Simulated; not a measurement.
Problem. These are the eigenvalues of the occupied orbitals of an atom or ion with whole-number occupations (Ry). Calculated with a radial shooting solver on a logarithmic mesh with Libxc functionals: scalar-relativistic Kohn-Sham, exchange-only LDA, spin-unpolarised, spherical densities, finite nucleus; Fermi nuclear charge, rms radius of each element as measured or else 0.836 A^(1/3) + 0.57 fm.

orbital  eigenvalue
1s        -15957.90
2s        -3325.202
2p        -2412.080
3s        -901.8921
3p        -659.8945
3d        -526.5787
4s        -264.4133
4p        -186.2777
4d        -135.7090
4f        -90.53273
5s        -72.60802
5p        -46.20326
5d        -27.43369
6s        -15.40166
5f        -10.52202
6p         -7.82123
6d         -2.53255
7s         -2.04647
7p         -0.64899
7d         -0.02538

Which element is it, and in what charge state? The configuration may be excited.

Solution. Z = 117, tennessine, charge 0: Ts in [Rn] 5f14 6d10 7s2 7p4 7d1. The list shows which subshells hold electrons but not how many an open one holds; the 1s level, -7979 hartree, gives Z - s = 126.3 by -(Z - s)^2/2, which with screening and relativity narrows Z to a few neighbours, and the depths of the outer levels then fix element, charge and occupations together.

Cost: the run behind this took 0.23 s (wall time) on one thread (processor not recorded).
